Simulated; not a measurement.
No II, 101 electrons, occupied as [Rn] 5f12.5 6d1 7s1 7p0.5 (fractional occupations, a model configuration).

All-electron calculation, Dirac Kohn-Sham, PBEsol, spin-unpolarised, spherical densities, point nucleus; open shells fill j = l - 1/2 first. Program: a radial shooting solver on a logarithmic mesh with Libxc functionals.

Energy parts (eV):
| part | energy |
|---|---|
| total | -1001454.86 |
| kinetic | 1320242.76 |
| electron-nucleus | -2672280.66 |
| Hartree | 366224.57 |
| exchange-correlation | -15641.54 |

Orbitals (lengths in bohr, moments of r in powers of bohr; <r^-3> diverges for s and p1/2; r(max) is where P^2 peaks):
orbital  occ.  eigenvalue (eV)      <r^2>    r(max)  <r^-3>       <r^4>
1s1/2       2        -149969.0  0.0001917  0.006597       -   1.096e-07
2s1/2       2        -29184.31   0.002775   0.04102       -  0.00001405
2p1/2       2        -28210.89   0.001865   0.02829       -   7.773e-06
2p3/2       4        -21714.48   0.003020   0.03865   51740  0.00001799
3s1/2       2        -7607.398    0.01809    0.1167       -   0.0005006
3p1/2       2        -7169.337    0.01608    0.1074       -   0.0004169
3p3/2       4        -5632.163    0.02210    0.1277   13440   0.0007654
3d3/2       4        -4976.455    0.01636   0.09730    2417   0.0004711
3d5/2       6        -4686.580    0.01792    0.1025    1738   0.0005554
4s1/2       2        -2058.097    0.08227    0.2587       -    0.009684
4p1/2       2        -1855.870    0.08108    0.2540       -    0.009624
4p3/2       4        -1434.733     0.1065    0.2921    3753     0.01643
4d3/2       4        -1125.509     0.1031    0.2785   648.1     0.01624
4d5/2       6        -1051.850     0.1107    0.2889   451.4     0.01865
4f5/2       6        -644.2529    0.09904    0.2400   118.2     0.01691
4f7/2       8        -623.5452     0.1025    0.2444   109.0     0.01804
5s1/2       2        -488.2318     0.3325    0.5239       -      0.1543
5p1/2       2        -404.1086     0.3533    0.5340       -      0.1770
5p3/2       4        -292.7885     0.4646    0.6092   985.0      0.3069
5d3/2       4        -172.1836     0.5549    0.6418   147.1      0.4607
5d5/2       6        -155.8382     0.5998    0.6650   100.3      0.5398
6s1/2       2         -78.1400      1.584     1.090       -       3.611
6p1/2       2         -52.5185      1.954     1.175       -       5.695
6p3/2       4         -34.6772      2.850     1.392   145.0       12.36
5f5/2       6         -22.3506      1.184    0.7721   15.03       2.886
5f7/2     6.5         -19.8498      1.270    0.7885   13.39       3.405
7s1/2       1         -11.7691      11.27     2.774       -       189.6
6d3/2       1          -9.4009      7.239     1.904   9.043       95.52
6d5/2       0          -8.4523      8.324     2.033   5.601       126.3
7p1/2     0.5          -7.4094      17.18     3.378       -       451.1
7p3/2       0          -5.8318      24.01     4.028   13.64       868.3

The highest occupied level is 7p1/2 at -7.409 eV. The configuration is held as typed, so some empty levels lie below it. The density falls to 0.001 e/bohr^3 at r = 4.65 bohr. Summed over all electrons, <r^2> = 73.57 bohr^2, which gives a Langevin (diamagnetic) susceptibility term of -58.3 x 10^-6 cm^3/mol.

Cost: the run behind this needed 0.46 s of wall time on one thread (processor not recorded).
